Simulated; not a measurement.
Starting geometry of a relaxation: WO2, multiplicity 3.

```xyz
3

W      0.0124     0.0042    -0.6961
O      1.7399    -0.0143     0.3509
O     -1.7523     0.0102     0.3452
```
Charge 0, spin multiplicity 3.

Method: CAM-B3LYP/def2-TZVP with def2 ECPs, unrestricted.

After 6 energy evaluations the energy has fallen by 369.0 kJ/mol and the intended bonds are there, in a shape that is bent, 114°. The end point (C2v): minimum.

Final distances W1–O2 1.705 Å, W1–O3 1.705 Å; angles at W1 114°.

At this level the state lies 17.36 kJ/mol above the end found at multiplicity 1, a broken-symmetry solution with <S²> = 0.50 rather than a pure singlet. At the triplet's end point <S²> = 2.01. Spin–orbit coupling is left out, which matters for heavy atoms. Bonds are judged by distance (1.2 times the sum of covalent radii, 1.32 for bridging hydrogen, 1.5 where pieces are held stiffly; atoms across a flat four-ring of two O, N, S or halogen bridges, and doubly bridged s-block atoms, are not joined).
